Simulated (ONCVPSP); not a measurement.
Pseudopotential generation for Pr (Z = 59): ONCV, PBE, scalar-relativistic.

The input file (ONCVPSP 4.0.1):

```
# ATOM AND REFERENCE CONFIGURATION
# atsym  z   nc   nv     iexc    psfile
  Pr 59.00    9    4        4      upf
#
#   n    l    f
    1    0    2.00
    2    0    2.00
    2    1    6.00
    3    0    2.00
    3    1    6.00
    3    2   10.00
    4    0    2.00
    4    1    6.00
    4    2   10.00
    4    3    3.00
    5    0    2.00
    5    1    6.00
    6    0    2.00
#
# PSEUDOPOTENTIAL AND OPTIMIZATION
# lmax
    3
#
#   l,   rc,      ep,       ncon, nbas, qcut
    0    2.20    0.00    4    9    4.70
    1    2.65    0.00    3    7    5.40
    2    2.65    0.15    3    7    3.70
    3    1.35    0.00    5   10   12.60
#
# LOCAL POTENTIAL
# lloc, lpopt,  rc(5),   dvloc0
    4    5    0.90    0.00
#
# VANDERBILT-KLEINMAN-BYLANDER PROJECTORs
# l, nproj, debl
    0    2    1.60
    1    2    3.40
    2    2    1.80
    3    2    2.00
#
# MODEL CORE CHARGE
# icmod, fcfact, rcfact
    2    0.45    0.60
#
# LOG DERIVATIVE ANALYSIS
# epsh1, epsh2, depsh
   -3.00    5.00    0.02
#
# OUTPUT GRID
# rlmax, drl
    6.00    0.01
#
# TEST CONFIGURATIONS
# ncnf
    4
# nvcnf
#   n    l    f
    4
    4    3    3.00
    5    0    2.00
    5    1    6.00
    6    0    1.00
#
    4
    4    3    3.00
    5    0    2.00
    5    1    6.00
    6    0    0.00
#
    4
    4    3    2.00
    5    0    2.00
    5    1    6.00
    6    0    0.00
#
    5
    4    3    2.00
    5    0    2.00
    5    1    6.00
    6    0    1.00
    5    2    1.00
#
```

Command:

```bash
oncvpsp.x < Pr.dat > Pr.out
```

The program printed (shortened: citation, most of the input echo, consistency checks and plot data are left out):

```
ONCVPSP  (Optimized Norm-Conservinng Vanderbilt PSeudopotential)
scalar-relativistic version 4.0.1

#   n    l    f        energy (Ha)
    1    0    2.00    -1.5367677E+03
    2    0    2.00    -2.4722674E+02
    2    1    6.00    -2.2120055E+02
    3    0    2.00    -5.3337223E+01
    3    1    6.00    -4.5095328E+01
    3    2   10.00    -3.3529688E+01
    4    0    2.00    -1.0601816E+01
    4    1    6.00    -7.9097411E+00
    4    2   10.00    -4.0609823E+00
    4    3    3.00    -4.5966486E-02
    5    0    2.00    -1.4342189E+00
    5    1    6.00    -7.8911608E-01
    6    0    2.00    -1.2722696E-01

Reference configufation results
  iterations    33
  all-electron total energy (Ha)   -9.23733116D+03

Begin loop to  construct optimized pseudo wave functions
and semi-local pseudopoentials for all angular momenta

Calculating optimized projector #   1

 for l=   0

    Fraction of norm inside rc  0.910474
    Optimizing pswf for qcut=   4.69 a_B^-1,  ecut=  11.02 Ha
    Residual kinetic energy error=  6.32D-05 Ha

    Energy error per electron        Cutoff
         Ha          eV             Ha
         0.01000     0.27211        6.41
         0.00100     0.02721        8.71
         0.00010     0.00272       11.02
         0.00001     0.00027       42.05

Calculating optimized projector #   2

 for l=   0

    Fraction of norm inside rc  0.045305
    Optimizing pswf for qcut=   4.69 a_B^-1,  ecut=  11.02 Ha
    Residual kinetic energy error=  3.04D-05 Ha

    Energy error per electron        Cutoff
         Ha          eV             Ha
         0.01000     0.27211        3.60
         0.00100     0.02721        7.80
         0.00010     0.00272        9.97
         0.00001     0.00027       15.99

   Wellstate for l =  1  n =  8
     eigenvalue =   2.6109
     asymptotic potential =   3.1109
     half-point radius =  4.5912

Calculating optimized projector #   1

 for l=   1

    Fraction of norm inside rc  0.913750
    Optimizing pswf for qcut=   5.39 a_B^-1,  ecut=  14.55 Ha
    Residual kinetic energy error=  9.34D-08 Ha

    Energy error per electron        Cutoff
         Ha          eV             Ha
         0.01000     0.27211        3.99
         0.00100     0.02721        5.22
         0.00010     0.00272        7.33
         0.00001     0.00027       10.80

Calculating optimized projector #   2

 for l=   1

    Fraction of norm inside rc  0.177016
    Optimizing pswf for qcut=   5.39 a_B^-1,  ecut=  14.55 Ha
    Residual kinetic energy error=  8.73D-06 Ha

    Energy error per electron        Cutoff
         Ha          eV             Ha
         0.01000     0.27211        5.34
         0.00100     0.02721        6.93
         0.00010     0.00272       10.63
         0.00001     0.00027       14.63

WARNING wellstate: moderately localized bound state found for n= 5 l=  2
WARNING scattering state with energy  0.05000000
WARNING will be used for the first projector

   Wellstate for l =  2  n =  6
     eigenvalue =   0.0500
     asymptotic potential =   0.5500
     half-point radius = 23.4073

   Wellstate for l =  2  n =  7
     eigenvalue =   1.8500
     asymptotic potential =   2.3500
     half-point radius =  4.5295

Calculating optimized projector #   1

 for l=   2

    Fraction of norm inside rc  0.073413
    Optimizing pswf for qcut=   3.70 a_B^-1,  ecut=   6.83 Ha
    Residual kinetic energy error=  2.84D-05 Ha

    Energy error per electron        Cutoff
         Ha          eV             Ha
         0.01000     0.27211        2.88
         0.00100     0.02721        4.67
         0.00010     0.00272        6.09
         0.00001     0.00027       10.16

Calculating optimized projector #   2

 for l=   2

    Fraction of norm inside rc  0.199634
    Optimizing pswf for qcut=   3.70 a_B^-1,  ecut=   6.83 Ha
    Residual kinetic energy error=  2.47D-03 Ha

    Energy error per electron        Cutoff
         Ha          eV             Ha
         0.01000     0.27211        5.78
         0.00100     0.02721        7.77
         0.00010     0.00272       19.20
         0.00001     0.00027       33.48

   Wellstate for l =  3  n =  6
     eigenvalue =   1.9540
     asymptotic potential =   2.4540
     half-point radius =  3.8748

Calculating optimized projector #   1

 for l=   3

    Fraction of norm inside rc  0.700699
    Optimizing pswf for qcut=  12.61 a_B^-1,  ecut=  79.56 Ha
    Residual kinetic energy error=  2.34D-04 Ha

    Energy error per electron        Cutoff
         Ha          eV             Ha
         0.01000     0.27211       61.43
         0.00100     0.02721       70.85
         0.00010     0.00272      360.56

Calculating optimized projector #   2

 for l=   3

    Fraction of norm inside rc  0.067515
    Optimizing pswf for qcut=  12.61 a_B^-1,  ecut=  79.56 Ha
    Residual kinetic energy error=  7.29D-05 Ha

    Energy error per electron        Cutoff
         Ha          eV             Ha
         0.01000     0.27211       58.76
         0.00100     0.02721       69.59
         0.00010     0.00272       78.35
         0.00001     0.00027      162.44

Construct Vanderbilt / Kleinmman-Bylander projectors

B matrix Hermiticity error, ll=   0
   1   2    8.5375E-05

  Orthonormal projector coefficients  1.5993E+01  1.0096E+00

B matrix Hermiticity error, ll=   1
   1   2    2.5105E-04

  Orthonormal projector coefficients  1.1991E+01  8.9060E-01

B matrix Hermiticity error, ll=   2
   1   2    4.0426E-05

  Orthonormal projector coefficients  9.6430E+00  1.1714E+00

B matrix Hermiticity error, ll=   3
   1   2   -2.8111E-04

  Orthonormal projector coefficients -9.9023E+00 -3.8767E+00

Model core correction analysis
  based on d2Exc/dn_idn_j

d2excae - all-electron derivatives

   -1.641944D-02   -1.358125D-02   -1.091197D-02   -2.183592D-03
   -1.358091D-02   -2.571626D-02   -2.239124D-02   -1.564387D-03
   -1.091164D-02   -2.239119D-02   -2.265607D-02   -2.645944D-03
   -2.183013D-03   -1.563893D-03   -2.644940D-03   -2.524696D-02

d2excps - pseudofunction derivatives with no core correction

   -5.140715D-02   -2.544483D-02   -1.749831D-02   -3.243019D-03
   -2.544746D-02   -2.768862D-02   -2.378440D-02   -1.783353D-03
   -1.749967D-02   -2.378454D-02   -2.325976D-02   -2.843842D-03
   -3.242718D-03   -1.782849D-03   -2.842846D-03   -2.527843D-02

rms 2nd derivative error    1.000949E-02

amplitude prefactor, scale prefactor
   14.6537    1.1196

d2excps - pseudofunction derivatives with core correction

   -2.357171D-02   -1.618287D-02   -1.288087D-02   -2.369652D-03
   -1.618262D-02   -2.313878D-02   -2.122728D-02   -1.356610D-03
   -1.288059D-02   -2.122723D-02   -2.184100D-02   -2.590794D-03
   -2.369076D-03   -1.356102D-03   -2.589788D-03   -2.524055D-02

rms 2nd derivative error    2.272453E-03

Pseudoatom total energy  -47.913579

Diagnostic tests using Vanderbilt-Kleinman-Bylander pseudopotentials
  1 or more projectors used as specified by nproj input data

   l    rcore       rmatch      e in        delta e   norm test  slope test

   0   2.2126249   2.2798050  -1.4342189   0.0000001   1.0001053   1.0001045
   0   2.2126249   2.2798050  -0.1272270   0.0000013   1.0000268   1.0000230

   1   2.6634540   2.7443222  -0.7891161   0.0000018   1.0002063   1.0002098
   1   2.6634540   2.7443222   2.6108839   0.0000215   1.0001295   1.0001295

   2   2.6634540   2.7443222   0.0500000  -0.0000273   1.0000290   1.0000290
   2   2.6634540   2.7443222   1.8500000  -0.0000011   1.0001927   1.0001927

   3   1.3547943   1.3959288  -0.0459665   0.0000126   1.0001997   1.0001600
   3   1.3547943   1.3959288   1.9540335   0.0000431   1.0004062   1.0004062

 Testing for bound ghosts
   n   l    E NL Schr. Eq   E Basis Diag.   E Cutoff

       0                      -11.144690     71.56  WARNING - GHOST(-)
   1   0       -1.434219       -1.434217     71.56
   2   0       -0.127226       -0.085012     71.56

       1                       -1.097548     31.58  WARNING - GHOST(-)
   2   1       -0.789114       -0.789099     31.58

   3   2       -0.074377       -0.069450     36.45

   4   3       -0.045954       -0.037982    332.64

 Testing for highly-localized positive-energy ghosts
       l    <radius>/rc     E Basis Diag.   E Cutoff

       2        0.719275        5.920317     36.45  WARNING - GHOST(+)

Test configuration 0

   n   l     f        eae           eps        diff
   1   0  2.0000-1536.76774690
   2   0  2.0000 -247.22674078
   2   1  6.0000 -221.20054891
   3   0  2.0000  -53.33722311
   3   1  6.0000  -45.09532760
   3   2 10.0000  -33.52968810
   4   0  2.0000  -10.60181603
   4   1  6.0000   -7.90974107
   4   2 10.0000   -4.06098225
   4   3  3.0000   -0.04596649   -0.04595390    1.26D-05
   5   0  2.0000   -1.43421894   -1.43421882    1.15D-07
   5   1  6.0000   -0.78911608   -0.78911424    1.85D-06
   6   0  2.0000   -0.12722696   -0.12722562    1.35D-06

    Total energies and differences
      AE_ref= -9.23733116D+03  AE_tst= -9.23733116D+03  dif=  0.00D+00
      PS_ref= -4.79135794D+01  PS_tst= -4.79135794D+01  dif= -1.42D-13
      PSP excitation error=  1.42D-13

Test configuration 1

   n   l     f        eae           eps        diff
   1   0  2.0000-1536.98136812
   2   0  2.0000 -247.43930077
   2   1  6.0000 -221.41326339
   3   0  2.0000  -53.54830263
   3   1  6.0000  -45.30643902
   3   2 10.0000  -33.74093848
   4   0  2.0000  -10.81340060
   4   1  6.0000   -8.12153703
   4   2 10.0000   -4.27314054
   4   3  3.0000   -0.25833118   -0.25851794   -1.87D-04
   5   0  2.0000   -1.64948049   -1.64932693    1.54D-04
   5   1  6.0000   -1.00395780   -1.00387104    8.68D-05
   6   0  1.0000   -0.29698173   -0.29693599    4.57D-05

    Total energies and differences
      AE_ref= -9.23733116D+03  AE_tst= -9.23712024D+03  dif=  2.11D-01
      PS_ref= -4.79135794D+01  PS_tst= -4.77032674D+01  dif=  2.10D-01
      PSP excitation error=  6.03D-04

Test configuration 2

psatom: WARNING lschvkbb convergence error n,l,iter=   4   3   3
ea(ii),et,emin,emax -4.595390E-02 -5.054929E-02 -5.054929E-02 -5.054929E-02
run_config: WARNING for fully non-local PS atom, stg. 1
 WARNING no output for configuration 3

Test configuration 3

psatom: WARNING lschvkbb convergence error n,l,iter=   4   3   3
ea(ii),et,emin,emax -4.595390E-02 -5.054929E-02 -5.054929E-02 -5.054929E-02
run_config: WARNING for fully non-local PS atom, stg. 1
 WARNING no output for configuration 4

Test configuration 4

psatom: WARNING lschvkbb convergence error n,l,iter=   4   3   3
ea(ii),et,emin,emax -4.595390E-02 -5.054929E-02 -5.054929E-02 -5.054929E-02
run_config: WARNING for fully non-local PS atom, stg. 1
 WARNING no output for configuration 5
```

Note: ghosts flagged at negative energy: s at -303.3 eV, p at -29.9 eV; GHOST(+) flagged for d at 161.1 eV. A true bound ghost makes a file unfit for plane-wave use.

The run took about 4.6 s on one core of a shared server CPU.
